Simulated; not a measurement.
`C[CH](C)[AlH][SH]` and `CC(C)[NH][AlH2]` differ in one atom or group.

PBE0-D4/def2-TZVP geometries, multiplicity 1. Each molecule was computed in one conformer, which needn't be the lowest.

| property | `C[CH](C)[AlH][SH]` |
| --- | --- |
| size of the dipole moment (PBE/def2-TZVPP) / D | 1.86 |
| LUMO energy (PBE0/def2-TZVPP) / eV | -0.98 |
| HOMO energy (PBE0/def2-TZVPP) / eV | -7.38 |
| size of the dipole moment (B3LYP/def2-TZVPP) / D | 1.85 |
| HOMO energy (B3LYP/def2-TZVPP) / eV | -7.19 |
| HOMO–LUMO gap (PBE0/def2-TZVPP) / eV | 6.40 |

Task: Give the same properties after the change, and the shifts. (Estimate.)

Result: The calculation gave: 
```tsv
property	`CC(C)[NH][AlH2]`	shift
size of the dipole moment (PBE/def2-TZVPP) / D	1.37	-0.49
LUMO energy (PBE0/def2-TZVPP) / eV	-0.67	0.31
HOMO energy (PBE0/def2-TZVPP) / eV	-6.90	0.48
size of the dipole moment (B3LYP/def2-TZVPP) / D	1.23	-0.62
HOMO energy (B3LYP/def2-TZVPP) / eV	-6.68	0.51
HOMO–LUMO gap (PBE0/def2-TZVPP) / eV	6.23	-0.17
```

With PBE0 the HOMO rises by 0.48 eV and the LUMO rises by 0.31 eV, so the gap narrows by about 0.17 eV. PBE moves the HOMO by 0.52 eV and ωB97M-V by 0.32 eV. The zero-point energy changes by 39.0 kJ/mol with +3 modes. Dipoles are sizes alone; their direction can turn.

B3LYP here is the variant with VWN-RPA as its local correlation; programs differ in this.

Positive LUMOs are unbound, so they and the gaps depend on the basis.

Wall-clock times of runs on species here (14 to 15 atoms): PBE0-D4/def2-TZVPP single point (2 runs), 4.1 to 4.7 s each; B97M-V/def2-TZVPP single point (2 runs), 12 to 15 s each; wB97M-V/def2-TZVPP single point (2 runs), 16 to 18 s each; PBE0-D4/def2-TZVP relaxation (2 runs), 32 to 40 s each; PBE0-D4/def2-TZVP vibrational analysis (2 runs), 4.3 to 4.6 min each. They ran on 4 threads of Arm Neoverse V1. The hosts were shared with other jobs. The program was a development build.
